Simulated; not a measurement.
Consider the formal exchange of groups at a Te–C bond: `FC1N=C1[TeH]` + `NBO` → `NB(O)[TeH]` + `FC1C=N1`.

Program: an electronic-structure code. Geometries: PBE0-D4/def2-TZVP. ΔE: electronic, gas phase. CCSD(T)/CBS is the MP2 limit (def2-TZVPP, def2-QZVPP) plus CCSD(T) − MP2 in def2-TZVPP, frozen cores. This one scheme is used for every species. Functionals use def2-TZVPP. B3LYP here is the variant with VWN-RPA as its local correlation; programs differ in this. HSE06 is defined as in plane-wave codes. Elements past krypton have def2 core potentials. For Te outer-core shells are correlated without core-valence functions, which leaves a few kJ/mol of doubt a bond. Each species was taken in one conformer, which may not be the lowest.

```csv
level,ΔE (kJ/mol),difference from CCSD(T)/CBS
LDA (SPW92),-32.7,7.3
PBE-D4,-28.5,11.5
revPBE-D4,-28.0,12.0
BLYP-D4,-22.6,17.4
r2SCAN-D4,-31.7,8.3
B97M-V,-30.1,9.9
PBE0-D4,-37.2,2.8
B3LYP-D4,-30.1,9.9
r2SCANh-D4,-34.9,5.1
r2SCAN0-D4,-39.3,0.7
HSE06-D4,-36.8,3.2
BHLYP-D4,-38.1,1.9
CAM-B3LYP-D4,-34.4,5.6
ωB97X-V,-39.0,1.0
ωB97M-V,-39.9,0.1
B2PLYP,-31.8,8.2
PBE,-27.8,12.2
revPBE,-25.9,14.1
BLYP,-20.8,19.2
r2SCAN,-31.6,8.4
PBE0,-36.7,3.3
B3LYP,-28.8,11.2
r2SCANh,-34.9,5.1
r2SCAN0,-39.2,0.8
HSE06,-36.3,3.7
BHLYP,-37.0,3.0
CAM-B3LYP,-33.9,6.1
RPA@PBE/def2-TZVPP,-33.4,6.6
MP2/def2-SVP,-43.8,-3.8
CCSD/def2-SVP,-47.9,-7.9
CCSD(T)/def2-SVP,-45.1,-5.1
HF/def2-TZVPP,-45.1,-5.1
MP2/def2-TZVPP,-36.3,3.7
SCS-MP2/def2-TZVPP,-34.3,5.7
CCSD/def2-TZVPP,-39.8,0.2
HF/def2-QZVPP,-44.2,-4.2
MP2/def2-QZVPP,-37.6,2.4
SCS-MP2/def2-QZVPP,-35.6,4.4
MP2/CBS(def2),-39.1,0.9
CCSD/CBS(def2),-42.6,-2.6
CCSD(T)/CBS,-40.0,0
```

**Question.** What do rigid-rotor, harmonic-oscillator terms from PBE0-D4/def2-TZVP frequencies (298.15 K, 1 bar) make of the CCSD(T)/CBS value? (An estimate is asked.)

**Answer.** Computed: ΔZPE = +1.5 kJ/mol, ΔH = -38.4 kJ/mol, ΔS = 3 J/(mol·K), ΔG = -39.4 kJ/mol.

Largest T1 diagnostic among the species: 0.013.

From BLYP to BHLYP (50 % exact exchange), in def2-TZVPP and without D4, ΔE moves by −16.2 kJ/mol. At CCSD(T), def2-SVP lies −5.1 kJ/mol from the extrapolated value and def2-TZVPP +2.7 kJ/mol.

CCSD(T)/CBS has its own doubt, a few kJ/mol and more with outer-core shells, so smaller differences from it don't rank the levels.

Wall times of runs on species here (6 to 8 atoms): BLYP-D4/def2-TZVPP single point (4 runs), 1.2 to 2 s each; CAM-B3LYP-D4/def2-TZVPP single point (4 runs), 1.7 to 3.4 s each; r2SCANh-D4/def2-TZVPP single point (4 runs), 2.7 to 4.3 s each; wB97X-V/def2-TZVPP single point (4 runs), 3.9 to 7.5 s each; wB97M-V/def2-TZVPP single point (4 runs), 5 to 11 s each; PBE0-D4/def2-TZVP vibrational analysis (4 runs), 44 s to 1.7 min each. They ran on 2 to 4 threads of AMD EPYC 7R43 or Arm Neoverse V1 (where recorded). Some hosts were shared with other jobs. The program was a development build.
